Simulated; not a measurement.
Results of a calculation; reference values are marked as such.
Species: Cm3+. Configuration: [Rn] 5f7 (the NIST ground configuration). Code: a radial shooting solver on a logarithmic mesh with Libxc functionals. Model: non-relativistic Kohn-Sham, PBEsol, spin-unpolarised, spherical densities, point nucleus; relativity is left out, which matters for an element this heavy.

Unscreened Slater integrals over Kohn-Sham orbitals (hartree).

| integral | value |
|---|---|
| F0(5f,5f) | 0.82029 |
| F2(5f,5f) | 0.41076 |
| F4(5f,5f) | 0.26919 |
| F6(5f,5f) | 0.19800 |
| F0(5f,6p) | 0.60038 |
| F2(5f,6p) | 0.24768 |
| G2(5f,6p) | 0.13887 |
| G4(5f,6p) | 0.10630 |
| F0(5f,6s) | 0.64886 |
| G3(5f,6s) | 0.15126 |
| F0(5f,5d) | 0.93623 |
| F2(5f,5d) | 0.45770 |
| F4(5f,5d) | 0.29902 |
| G1(5f,5d) | 0.55547 |
| G3(5f,5d) | 0.34495 |
| G5(5f,5d) | 0.24674 |
| F0(6p,6p) | 0.51755 |
| F2(6p,6p) | 0.28511 |
| F0(6p,6s) | 0.54322 |
| G1(6p,6s) | 0.37534 |
| F0(6p,5d) | 0.63517 |
| F2(6p,5d) | 0.19834 |
| G1(6p,5d) | 0.050122 |
| G3(6p,5d) | 0.050160 |
| F0(6s,6s) | 0.57451 |
| F0(6s,5d) | 0.69382 |
| G2(6s,5d) | 0.071735 |
| F0(5d,5d) | 1.1162 |
| F2(5d,5d) | 0.59207 |
| F4(5d,5d) | 0.40429 |

Derived for the open shells (J is the average intra-shell exchange parameter used in DFT+U). 5f: F4/F2 = 0.655, F6/F2 = 0.482, J = (286 F2 + 195 F4 + 250 F6)/6435 = 0.03411 hartree.

Time and hardware: the calculation behind this needed 0.13 s of wall time on one thread (processor not recorded).
